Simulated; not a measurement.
Reactions of C2H6GeSi (`C#[C][GeH2][SiH3]`).

Gas-phase electronic energies from the program, PBE0-D4/def2-TZVP geometries. CCSD(T)/CBS is the MP2 limit (def2-TZVPP, def2-QZVPP) plus CCSD(T) − MP2 in def2-TZVPP, frozen cores. This one scheme is used for every species, atoms too. Open shells (•) are unrestricted, without spin–orbit coupling. Spin–orbit coupling would lower the free atoms: a little for C, Si; clearly for Ge. For Ge outer-core shells are correlated without core-valence functions, so the limit isn't a true one: a few kJ/mol of doubt a bond, and 10 to 20 or more in all where bonds break to atoms. Scalar relativity is left out up to krypton. Each species was taken in one conformer, which may not be the lowest.

**Question.** Order these by ΔE at CCSD(T)/CBS, lowest first. (An estimate is asked.)
A. `C#[C][GeH2][SiH3]` + difluoromethane → `F[CH](F)[GeH2][SiH3]` + acetylene
B. `C#[C][GeH2][SiH3]` + `OC(F)F` → `FC(F)O[SiH3]` + `C#[C][GeH3]`
C. `C#[C][GeH2][SiH3]` + `C[SiH2]BS` → `C#CSB[SiH2]C` + `[SiH3][GeH3]`
D. `C#[C][GeH2][SiH3]` + `[OH][GeH]([F])[SH]` → `[OH][GeH]([F])[S][SiH3]` + `C#[C][GeH3]`
E. `C#[C][GeH2][SiH3]` + H₂S → `[SiH3][GeH2][SH]` + acetylene
F. `C#[C][GeH2][SiH3]` + H₂ → `C#[C][GeH3]` + SiH₄
G. `C#[C][GeH2][SiH3]` → 2 C• + Ge• + 6 H• + Si•

**Answer.** B (-61.3 kJ/mol), D (-44.3 kJ/mol), E (-25.2 kJ/mol), F (-1.5 kJ/mol), A (+55.7 kJ/mol), C (+93.4 kJ/mol), G (+3378.3 kJ/mol).

Largest T1 diagnostic: 0.014, for `C[SiH2]BS`.

Wall times of runs on species here (2 to 13 atoms): PBE0-D4/def2-TZVPP single point (16 runs), 0.05 to 6 s each; PBE0-D4/def2-TZVP vibrational analysis (13 runs), 0.15 s to 4.9 min each. They ran on 2 to 4 threads of various AMD EPYC, Arm Neoverse and Intel Xeon processors (where recorded). Some hosts were shared, and the program was a development build.
